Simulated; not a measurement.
Consider the ligand exchange at the Si–O bond: `O=CO[SiH2]F` + `BC(=C)O` → `BC(=C)O[SiH2]F` + `O=CO`.

Isolated molecules relaxed with PBE0-D4/def2-TZVP; ΔE leaves out vibrations. CCSD(T)/CBS is the MP2 limit (def2-TZVPP, def2-QZVPP) plus CCSD(T) − MP2 in def2-TZVPP, frozen cores. This one scheme is used for every species. DFT in def2-TZVPP. B3LYP here is the variant with VWN-RPA as its local correlation; programs differ in this. Each species was taken in one conformer, which may not be the lowest.

```tsv
level	ΔE (kJ/mol)	difference from CCSD(T)/CBS
PBE-D4	-5.6	-1.2
r2SCAN-D4	-5.2	-0.8
PBE0-D4	-6.7	-2.3
B3LYP-D4	-6.7	-2.3
ωB97X-V	-5.3	-0.9
ωB97M-V	-5.5	-1.1
B2PLYP	-4.4	0.0
PBE	-3.6	0.8
r2SCAN	-4.4	0.0
PBE0	-4.8	-0.4
B3LYP	-3.6	0.8
HF/def2-TZVPP	-4.4	0.0
MP2/def2-TZVPP	-5.7	-1.3
SCS-MP2/def2-TZVPP	-5.0	-0.6
CCSD/def2-TZVPP	-4.9	-0.5
CCSD(T)/def2-TZVPP	-4.8	-0.4
HF/def2-QZVPP	-4.0	0.4
MP2/def2-QZVPP	-5.3	-0.9
SCS-MP2/def2-QZVPP	-4.7	-0.3
HF/CBS(def2)	-4.0	0.4
MP2/CBS(def2)	-5.3	-0.9
CCSD/CBS(def2)	-4.5	-0.1
CCSD(T)/CBS	-4.4	0
```

Largest T1 diagnostic among the species: 0.016.

The D4 term adds −3.1 kJ/mol with B3LYP and −1.9 kJ/mol with PBE0; it sums over pairs of atoms, weighted by their polarisabilities, and B3LYP, whose exchange is more repulsive, gets the larger term.

CCSD(T)/CBS has its own doubt, a few kJ/mol and more with outer-core shells, so smaller differences from it don't rank the levels.

Wall-clock times of runs on species here (5 to 12 atoms): PBE-D4/def2-TZVPP single point (4 runs), 1.4 to 13 s each on 2 to 4 threads; wB97X-V/def2-TZVPP single point (4 runs), 3.2 to 32 s each on 2 to 4 threads; MP2/def2-QZVPP single point (3 runs), 16 to 74 s each on 2 to 4 threads; CCSD(T)/def2-QZVPP single point, 8 min on 2 threads. They ran on various AMD EPYC, Arm Neoverse and Intel Xeon processors. The hosts were shared with other jobs. The program was a development build.
